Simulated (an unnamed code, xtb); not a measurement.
## Ranking isomers of CH8GeSSi

8 gas-phase structures of CH8GeSSi, found in a search over its isomers (lower ones may exist). Each was relaxed with GFN2-xTB; where two conformers were screened, the lower at r2SCAN-D4/def2-SVP is listed:

A. `C[SiH2][GeH2][SH]`, a singlet
B. `C[S][GeH2][SiH3]`, a singlet
C. `[CH3][GeH2][S][SiH3]`, a singlet
D. `C[Si@H](S)[GeH3]`, a singlet
E. `CS[SiH2][GeH3]`, a singlet
F. `C[SiH2][S][GeH3]`, a singlet
G. `[CH3][GeH2][SiH2]S`, a singlet
H. `[CH3][Ge@H]([SiH3])[SH]`, a singlet

**Question.** Make a reasoned guess at their ranking by r2SCAN-D4/def2-SVP single-point energy.

**Answer.** Calculated order at r2SCAN-D4/def2-SVP: F (0.0), C (3.3), D (8.8), A (10.4), G (12.5), H (13.3), E (23.0), B (24.0) kcal/mol. Less than 1 kcal/mol parts G and H; E and B, so the order within those pairs means little.

Energies above the lowest of each column, in kcal/mol; the last columns are at B3LYP-D3(BJ)/def2-SVP geometries and were run for some of them only (a dash: not run or not comparable):

| structure | GFN2-xTB | HF/STO-3G | r2SCAN-D4/def2-SVP | B3LYP-D3(BJ)/def2-SVP | CCSD(T)/def2-SVP + ΔMP2/def2-TZVPP |
| --- | --- | --- | --- | --- | --- |
| F | 2.6 | 0.0 | 0.0 | 0.0 | 0.0 |
| C | 0.0 | 4.1 | 3.3 | 2.6 | 1.6 |
| D | 20.1 | 7.1 | 8.8 | 7.9 | 8.5 |
| A | 14.0 | 9.6 | 10.4 | 9.5 | – |
| G | 17.5 | 11.8 | 12.5 | – | – |
| H | 12.5 | 12.1 | 13.3 | – | – |
| E | 19.0 | 14.5 | 23.0 | – | – |
| B | 16.2 | 16.6 | 24.0 | – | – |

CCSD(T)/def2-SVP + ΔMP2/def2-TZVPP puts F lowest of those it was run on; GFN2-xTB picks C. Flexible structures stand in one conformer each, not always the lowest. Frequencies (B3LYP-D3(BJ)/def2-SVP) were run for C, D, F alone. ΔMP2 is the change of the MP2 energy from the smaller to the larger basis.

Over these structures GFN2-xTB departs from r2SCAN-D4/def2-SVP by 4.8 kcal/mol on average once a common shift is removed. The r2SCAN-D4/def2-SVP energy: about 2.8 s on a shared host (unnamed code).

Hardware used for the timed runs behind this: 2 threads of Arm Neoverse V1. The machines were shared, and the unnamed code was a development build.
